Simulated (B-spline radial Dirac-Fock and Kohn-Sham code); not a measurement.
**Core and valence levels of Fr¹⁷⁺**

System: Fr¹⁷⁺ in the configuration 1s2 2s2 2p6 3s2 3p6 3d10 4s2 4p6 4d10 4f14 5s2 5p6 5d2; nuclear rms radius 5.6951 fm (A = 223).

Input of the calculation (task.json; shells as n, l, electrons):

```json
{"items": [{
  "Z": 87,
  "q": 17,
  "cfg": [[1, 0, 2], [2, 0, 2], [2, 1, 6], [3, 0, 2], [3, 1, 6], [3, 2, 10], [4, 0, 2], [4, 1, 6], [4, 2, 10], [4, 3, 14], [5, 0, 2], [5, 1, 6], [5, 2, 2]],
  "A": 223,
  "rrms": 5.6951,
  "do": ["binding"]
}]}
```

Launch: `python xray_run.py task.json out`

The computed values come from a radial atomic solver: ΔSCF Dirac-Fock with Breit, self-energy and vacuum polarisation, finite nucleus, configuration average. The model has no electron correlation. Energies are counted from the vacuum level.

All terms are in eV, carry their sign (relaxation lowers the binding energy) and add up to the binding energy; ⟨r⟩ is the mean radius of the orbital in the initial state.

```tsv
subshell	−ε (Koopmans)	relaxation	Breit	self-energy	vacuum polarisation	binding energy	⟨r⟩ (bohr)
1s	102191.1	-90.38	-395.63	-273.16	63.04	101495.0	0.015
2s	19141.3	-50.73	-47.72	-43.03	9.48	19009.3	0.061
2p1/2	18406.9	-56.08	-78.79	-2.65	0.88	18270.2	0.050
2p3/2	15493.5	-51.07	-43.89	-3.80	-0.30	15394.4	0.060
3s	5059.2	-25.24	-9.27	-10.08	2.19	5016.8	0.160
3p1/2	4728.0	-26.63	-15.68	-0.86	0.22	4685.0	0.151
3p3/2	4058.7	-23.94	-8.13	-0.98	-0.09	4025.5	0.168
3d3/2	3528.5	-27.30	-6.94	0.67	-0.10	3494.9	0.145
3d5/2	3390.2	-26.38	-4.56	0.31	-0.09	3359.5	0.150
4s	1522.7	-7.72	-2.13	-2.62	0.57	1510.8	0.349
4p1/2	1374.8	-7.80	-3.64	-0.17	0.05	1363.3	0.349
4p3/2	1202.6	-6.49	-1.67	-0.21	-0.03	1194.2	0.382
4d3/2	963.1	-6.71	-1.18	0.19	-0.03	955.3	0.382
4d5/2	930.6	-6.32	-0.62	0.11	-0.03	923.8	0.393
4f5/2	617.7	-6.80	-0.04	0.16	-0.02	611.0	0.387
4f7/2	609.8	-6.59	0.20	0.13	-0.02	603.5	0.392
5s	565.5	-0.99	-0.54	-0.66	0.15	563.4	0.725
5p1/2	503.7	-0.96	-0.86	-0.03	0.01	501.9	0.751
5p3/2	461.1	-0.75	-0.38	-0.04	-0.01	459.9	0.811
5d	370.9	-0.55	-0.15	0.04	-0.01	370.2	0.899
```

For the deepest level, K (1s), the Breit terms make up -0.390 % of the binding energy, QED -0.207 % and orbital relaxation -0.089 %.

Going to the tabulated ground configuration of the next ion removes an electron from O4,5 (5d), computed at 370.2 eV. NIST lists 375 ± 3 eV as the ionisation energy of this species (theoretical), +4.82 eV from the computed value. Where a p, d or f shell is open in either ion the computed value averages over both j values and all terms, while the table refers to the lowest levels; that difference holds spin-orbit splitting (largest in heavy or highly charged ions), term energies where several electrons share open shells, and correlation, and it can reach 10 % or more.
